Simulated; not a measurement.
The numbers below are computed, except where a source is named.
All-electron atom: the cadmium ion Cd+ in [Kr] 4d10 4f1 (not the ground configuration). Code: a radial shooting solver on a logarithmic mesh with Libxc functionals. Model: Dirac Kohn-Sham, exchange-only PBE, spin-unpolarised, spherical densities, point nucleus; open shells are shared between the two j in proportion to 2j + 1.

Normalised radial functions P(r) = r R(r) (large component), r in bohr:

r,4d5/2
0.001703,0.0000
0.002774,0.0000
0.004519,0.0001
0.007361,0.0004
0.01199,0.0016
0.01938,0.0058
0.03157,0.0208
0.05143,0.0663
0.08378,0.1786
0.1365,0.3680
0.2223,0.4839
0.3622,0.1864
0.5901,-0.5314
0.9613,-0.9502
1.566,-0.6900
2.531,-0.2677
4.123,-0.0449
6.716,-0.0019
10.94,0.0000
17.82,0.0000
29.03,0.0000

4d5/2: eigenvalue -25.544 eV, 1 radial node at r = 0.417 bohr, <r> = 1.27 bohr, 90 % of the charge inside 2.01 bohr.

Timing: the run behind this took 0.14 s of wall time on one thread (processor not recorded).
